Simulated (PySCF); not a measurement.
# Ga(AsMe3)H3: computed shieldings and shifts

Ga(AsMe3)H3, C3H12AsGa.

Geometry:
```tsv
atom	x (Å)	y (Å)	z (Å)
Ga1	0.024	0.011	-2.583
As2	-0.009	-0.003	-0.037
C3	0.716	1.580	0.819
C4	-1.745	-0.167	0.813
C5	0.997	-1.424	0.818
H6	0.671	1.494	1.914
H7	0.139	2.456	0.491
H8	1.759	1.711	0.500
H9	-2.378	0.676	0.500
H10	-2.219	-1.101	0.480
H11	-1.649	-0.170	1.909
H12	0.601	-2.394	0.483
H13	2.048	-1.352	0.507
H14	0.928	-1.354	1.913
H15	1.594	0.003	-2.788
H16	-0.744	1.373	-2.829
H17	-0.758	-1.339	-2.848
```

GIAO calculations in PySCF on the PBE0-D3(BJ)/def2-SVP structure: isolated species, non-relativistic, equivalent atoms averaged; basis pcSseg-1 (pcSseg-2 on Ga).

Question: Give the isotropic shieldings (ppm) with B3LYP, PBE, PBE0.

Answer: 
| atoms | environment | B3LYP | PBE | PBE0 |
| --- | --- | --- | --- | --- |
| As2 | arsenic bonded to 3 C, Ga | 1316 | 1296 | 1379 |
| Ga1 | Ga bonded to As, 3 H | 1595 | 1567 | 1626 |
| C3/C4/C5 | carbon bonded to As, 3 H | 165.9 | 165.7 | 172.1 |
| H15/H16/H17 | hydrogen on a Ga bonded to As | 27.65 | 27.30 | 27.54 |
| H6/H7/H8/H9/H10/H11/H12/H13/H14 | hydrogen on a carbon bonded to As | 30.29 | 30.08 | 30.17 |
| HOMO–LUMO gap (eV) | – | 7.61 | 6.09 | 8.06 |

Question: And the chemical shifts, against references computed in the same way?

Answer: 
```json
{"atoms": "As2", "nucleus, reference": "⁷⁵As, AsH3", "B3LYP": "548", "PBE": "575", "PBE0": "532"}
{"atoms": "Ga1", "nucleus, reference": "⁷¹Ga, [Ga(H2O)6]3+", "B3LYP": "204", "PBE": "180", "PBE0": "191"}
{"atoms": "C3/C4/C5", "nucleus, reference": "¹³C, TMS", "B3LYP": "13.3", "PBE": "14.3", "PBE0": "12.3"}
{"atoms": "H15/H16/H17", "nucleus, reference": "¹H, TMS", "B3LYP": "3.73", "PBE": "3.90", "PBE0": "3.73"}
{"atoms": "H6/H7/H8/H9/H10/H11/H12/H13/H14", "nucleus, reference": "¹H, TMS", "B3LYP": "1.09", "PBE": "1.12", "PBE0": "1.09"}
```

Question: Which part of the shielding of As2 depends on the functional?

Answer: Diamagnetic: B3LYP 2878, PBE 2879, PBE0 2879 ppm; paramagnetic: B3LYP -1562, PBE -1583, PBE0 -1500 ppm. The diamagnetic part, set mainly by inner electrons, hardly moves; the paramagnetic part goes with low-lying magnetically allowed excitations and carries the spread.

Question: What couplings does PBE/pcJ-1 (pcSseg-1 on As, pcSseg-1 on Ga) (without the spin–dipole term) give?

Answer: ¹J(C3,H6) = 130.1, ²J(H6,H7) = -11.2, ²J(H15,H16) = 10.5, ³J(C3,H9) = 3.3, ³J(C3,H15) = 2.4 Hz (averaged over equivalent pairs; isotopes ¹³C, ¹H).

Relativistic effects, spin–orbit coupling among them, are left out; they matter for As, Ga and for the light atoms bonded to it.

Run times: 4 timed runs behind this (inputs of 17 atoms) needed 1.9 to 3.1 min of wall time each, on one thread of Intel Xeon at 2.5 GHz. For example: B3LYP/pcSseg-1 Ga:pcSseg-2 NMR shielding, 1.9 min; PBE/pcSseg-1 Ga:pcSseg-2 NMR shielding, 2.5 min; PBE0/pcSseg-1 Ga:pcSseg-2 NMR shielding, 2.9 min. The times give a sense of scale, and aren't a controlled comparison. The hosts were shared with other jobs, which can slow a run.
